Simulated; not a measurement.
Geometry optimisation, RKS LDA/def2-SVP.

Input:

```yaml
crystal:
  periodic: [false, false, false]
  atoms:
    - { symbol: B, position_ang: [-0.70502, 1.22466, -0.47631] }
    - { symbol: "N", position_ang: [0.18879, 0.16758, -0.59509] }
    - { symbol: C, position_ang: [0.96437, -0.09768, -1.65892] }
    - { symbol: C, position_ang: [1.66202, -0.32818, -2.60572] }
    - { symbol: H, position_ang: [-0.80347, 1.96278, -1.38031] }
    - { symbol: H, position_ang: [-1.32395, 1.34209, 0.50913] }
    - { symbol: H, position_ang: [0.3151, -0.50358, 0.15351] }
    - { symbol: H, position_ang: [2.26686, -0.53292, -3.43494] }
basis:
  gaussian: { orbitals: def2-SVP }
hamiltonian:
  xc: lda
relax:
  f_tol: 0.015
  max_steps: 40
```

Launched with:

```bash
$ dft run input.yaml --threads 1 --pin off --max-ram 2048MiB --backend cpu --events-out ev --progress --plain --runs-dir out
```

Question: Where does it end, and by what steps?

Answer: It converged. After 5 steps the energy has fallen by 0.118 eV; H8 moved furthest, 0.07 Å.

```csv
step,energy less start (eV),largest force component (eV/Å),accepted
0,0.0000,1.577,yes
1,-0.1081,0.303,yes
2,-0.1168,0.117,yes
3,-0.1179,0.064,yes
4,-0.1180,0.026,yes
5,-0.1181,0.005,yes
```

```xyz
8
Properties=species:S:1:pos:R:3
B -0.717 1.236 -0.472
N 0.191 0.173 -0.606
C 0.970 -0.094 -1.666
C 1.685 -0.350 -2.621
H -0.837 2.017 -1.395
H -1.337 1.312 0.572
H 0.295 -0.491 0.174
H 2.315 -0.569 -3.474
```

Whether the end is a true minimum wasn't checked by a vibrational analysis.

The run took 8.3 s on 1 thread of Arm Neoverse V1, with other jobs on the host, peak memory 0.24 GiB.
